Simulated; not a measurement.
Ce I, configuration [Xe] 4f1 5d1 6s2 (the NIST ground configuration).

All-electron calculation, scalar-relativistic Kohn-Sham, RPBE, spin-unpolarised, spherical densities, point nucleus. Program: a radial shooting solver on a logarithmic mesh with Libxc functionals.

Energy parts (eV):
| part | energy |
|---|---|
| total | -241115.49 |
| kinetic | 255574.86 |
| electron-nucleus | -584051.70 |
| Hartree | 93064.11 |
| exchange-correlation | -5702.76 |

Orbitals (lengths in bohr, moments of r in powers of bohr; <r^-3> diverges for s and p1/2; r(90%) holds 90 % of the orbital's charge):
| orbital | occ. | eigenvalue (eV) | <r> | <r^-3> | <r^4> | r(90%) |
|---|---|---|---|---|---|---|
| 1s | 2 | -40273.11 | 0.02457 | - | 1.775e-06 | 0.0443 |
| 2s | 2 | -6448.359 | 0.1052 | - | 0.0002929 | 0.163 |
| 2p | 6 | -5774.351 | 0.09237 | 7972 | 0.0002145 | 0.150 |
| 3s | 2 | -1388.625 | 0.2786 | - | 0.01190 | 0.409 |
| 3p | 6 | -1174.327 | 0.2767 | 1596 | 0.01244 | 0.414 |
| 3d | 10 | -870.2544 | 0.2536 | 218.7 | 0.01033 | 0.396 |
| 4s | 2 | -281.0551 | 0.6373 | - | 0.3048 | 0.915 |
| 4p | 6 | -211.1211 | 0.6747 | 343.3 | 0.4000 | 0.981 |
| 4d | 10 | -110.5045 | 0.7441 | 38.67 | 0.6707 | 1.12 |
| 4f | 1 | -5.3573 | 1.105 | 4.234 | 8.014 | 1.91 |
| 5s | 2 | -40.5900 | 1.518 | - | 9.839 | 2.18 |
| 5p | 6 | -23.2397 | 1.758 | 49.74 | 18.90 | 2.56 |
| 5d | 1 | -3.0260 | 2.951 | 2.408 | 230.1 | 4.74 |
| 6s | 2 | -3.6930 | 4.379 | - | 742.4 | 6.44 |
| 6p | 0 | -1.3505 | 6.035 | 3.073 | 2897 | 9.10 |

The highest occupied level is 5d at -3.026 eV. For comparison, the ionisation energy in NIST's Atomic Spectra Database is 5.539 eV (measured). In exact Kohn-Sham theory the highest level is minus the ionisation energy, but local and semilocal functionals leave it too shallow, through self-interaction and a potential that decays too fast; potentials with the right tail come closer.

Beside tabulated values, note that spin-unpolarised runs miss the spin-polarisation part of the exchange energy of open shells.

The calculation behind this needed 0.17 s on one thread (processor not recorded).
